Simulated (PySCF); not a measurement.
Cost against size for one kind of job: GIAO PBE0/pcSseg-1 NMR shielding, non-relativistic, gas phase in PySCF; work: shieldings, charges and field gradients. Hardware: Arm Neoverse V2, one thread, on a shared host. Times come from a shared host and carry two figures at best.

```tsv
species (SMILES)	atoms	electrons	basis functions	SCF cycles	wall time
C/N=[CH]\[GeH3]	11	58	127	12	8.5 s
C=[CH][GeH2][NH2]	11	58	127	12	8.4 s
COC(=O)C(F)(F)F	11	64	151	15	14 s
O=C(O)CC(F)(F)F	11	64	151	14	?
CCC(CC)OC(C)=O	23	72	223	14	43 s
COB(OC)B(OC)OC	22	78	230	14	52 s
```

Task: Estimate the withheld figures.

Result: `O=C(O)CC(F)(F)F`: 14 s.

Task: With all rows, how does the wall time grow with the number of basis functions N?

Result: A straight line through log(time) against log(N) has slope 3.0 between N = 127 and 230, and the rows scatter about it by a factor of about 1.0 (standard error of the fit). This is a fit to these rows, whose iteration counts differ, not the method's formal scaling.

Task: Which species took longest, and how many times the shortest run?

Result: `COB(OC)B(OC)OC`, at 52 s: about 6.2 times the shortest (8.4 s).
